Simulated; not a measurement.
The numbers below are computed, except where a source is named.
All-electron atom: the neon ion Ne+ in [He] 2s2 2p5. Level of theory: scalar-relativistic Kohn-Sham, OLYP, spin-polarised, spherical densities, finite nucleus; open shells are filled with parallel spins first; Fermi nuclear charge, rms radius 3.0055 fm (a radial shooting solver on a logarithmic mesh with Libxc functionals).

Local quantities along the radius. ELF = 1/(1 + alpha^2) is the electron localisation function; alpha = (tau - tau_W)/tau_unif compares the Pauli kinetic energy density with that of the uniform gas (summed over spins); s = |grad rho|/(2 (3 pi^2)^(1/3) rho^(4/3)) is the reduced gradient; -r V(r) is the screened charge that the Kohn-Sham potential of spin up presents (atomic units); r v_xc is r times the local exchange-correlation potential of spin up (hartree bohr). tau is taken from the large components.

r (bohr)	ELF	alpha	s	-r V(r)	r v_xc
0.009362	1.000	0.005603	0.4121	9.806	-0.08927
0.01143	1.000	0.005912	0.4158	9.760	-0.1056
0.01408	1.000	0.006341	0.4212	9.702	-0.1259
0.01733	1.000	0.006920	0.4288	9.630	-0.1499
0.02134	1.000	0.007715	0.4389	9.541	-0.1781
0.02628	1.000	0.008829	0.4520	9.432	-0.2107
0.03235	1.000	0.01044	0.4691	9.299	-0.2479
0.03983	1.000	0.01284	0.4912	9.137	-0.2895
0.04904	1.000	0.01660	0.5198	8.944	-0.3350
0.0599	0.999	0.02250	0.5556	8.724	-0.3810
0.07375	0.999	0.03319	0.6043	8.457	-0.4290
0.0908	0.997	0.05358	0.6685	8.150	-0.4738
0.1118	0.991	0.09616	0.7529	7.798	-0.5098
0.1376	0.964	0.1942	0.8601	7.399	-0.5289
0.1695	0.839	0.4380	0.9798	6.943	-0.5224
0.2086	0.487	1.027	1.055	6.426	-0.4885
0.2569	0.198	2.011	0.9429	5.851	-0.4388
0.3138	0.154	2.341	0.6121	5.343	-0.4861
0.3863	0.302	1.519	0.3439	4.844	-0.6173
0.4756	0.603	0.8117	0.3139	4.277	-0.7204
0.5856	0.790	0.5155	0.4027	3.698	-0.8113
0.721	0.853	0.4150	0.5349	3.145	-0.8727
0.8877	0.859	0.4047	0.7062	2.657	-0.8872
1.093	0.822	0.4654	0.9476	2.244	-0.8353
1.346	0.716	0.6292	1.317	1.874	-0.6876
1.644	0.511	0.9791	1.875	1.575	-0.5006
2.024	0.237	1.797	2.833	1.477	-0.4536
2.491	0.065	3.802	4.645	1.569	-0.5630
3.068	0.011	9.617	8.701	1.545	-0.5439

On this mesh the ELF has minima near r = 0.29 bohr, which separate the shells, and maxima near 0.80 (0.86).

Self-consistent cycle (total energy in hartree, residual of the potential): 1: -127.827434, 2e+00; 2: -128.142294, 1e+00; 3: -128.292706, 2e-01; 4: -128.293594, 1e-01; 5: -128.296649, 9e-03; 6: -128.296683, 1e-03; 7: -128.296683, 1e-04; 8: -128.296683, 6e-05; 9: -128.296683, 6e-06; 10: -128.296683, 2e-06; 11: -128.296683, 8e-07; 12: -128.296683, 6e-09; 13: -128.296683, 3e-09; 14: -128.296683, 2e-10.

The calculation behind this needed 0.12 s of wall time on one thread (processor not recorded).
